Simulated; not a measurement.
The numbers below are computed, except where a source is named.
The einsteinium ion Es81+, 18 electrons, occupied as [Ar] (the NIST ground configuration). Level of theory: Dirac Kohn-Sham, BLYP, spin-unpolarised, spherical densities, finite nucleus; Fermi nuclear charge, rms radius 5.85 fm (estimated from 0.836 A^(1/3) + 0.57 fm) (a radial shooting solver on a logarithmic mesh with Libxc functionals).

Radial electron density D(r) = 4 pi r^2 rho(r):

```
   r/bohr * D(r) (the largest magnitude, 178, reaches the edge; | marks zero)
 0.000509 |   *
0.0005648 |    *
0.0006317 |     *
0.0007009 |      *
 0.000784 |       *
0.0008699 |        *
0.0009653 |         *
  0.00108 |           *
 0.001198 |            *
  0.00134 |              *
 0.001487 |                *
  0.00165 |                  *
 0.001845 |                    *
 0.002048 |                      *
  0.00229 |                         *
 0.002541 |                            *
  0.00282 |                              *
 0.003154 |                                 *
   0.0035 |                                    *
 0.003914 |                                       *
 0.004343 |                                         *
 0.004819 |                                           *
  0.00539 |                                             *
 0.005981 |                                               *
  0.00669 |                                                *
 0.007423 |                                                *
 0.008237 |                                                *
 0.009213 |                                               *
  0.01022 |                                              *
  0.01143 |                                             *
  0.01269 |                                           *
  0.01408 |                                          *
  0.01575 |                                         *
  0.01747 |                                         *
  0.01939 |                                          *
  0.02169 |                                            *
  0.02406 |                                               *
  0.02691 |                                                  *
  0.02986 |                                                    *
  0.03314 |                                                      *
  0.03706 |                                                      *
  0.04113 |                                                    *
    0.046 |                                               *
  0.05104 |                                         *
  0.05664 |                                  *
  0.06335 |                            *
  0.07029 |                       *
  0.07862 |                     *
  0.08724 |                     *
   0.0968 |                       *
   0.1083 |                        *
   0.1201 |                        *
   0.1344 |                     *
   0.1491 |                 *
   0.1654 |             *
   0.1851 |        *
   0.2053 |    *
   0.2297 | *
   0.2548 |*
   0.2828 *
   0.3163 *
   0.3509 *
   0.3925 *
   0.4356 *
```

D(r) has 3 maxima, at r = 0.00760, 0.0348, 0.114 bohr, and minima at 0.0165, 0.0818 bohr, inside which lie 2.13, 10.51 electrons.

Cost: the calculation behind this needed 0.05 s on one thread (processor not recorded).
